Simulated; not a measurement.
Harmonic frequencies (cm⁻¹) at PBE0-D4/def2-TZVP from the program: 139, 199, 270, 293, 319, 384, 465, 496, 524, 567, 669, 706, 908, 1346, 1907, 1940, 2187, 2231.

**Question.** Which molecule is it?
A. `F[SiH]1[SiH2]S1`
B. `[F][GeH]1[BH][CH2]1`
C. `C#COCF`
D. `F[B]1[SiH2][SnH2]1`

**Answer.** D.

Wall-clock times of runs on species here: PBE0-D4/def2-TZVP vibrational analysis (4 runs), 83 s to 2.2 min each. They ran on 2 threads of Arm Neoverse V2. Shared hosts; development build.
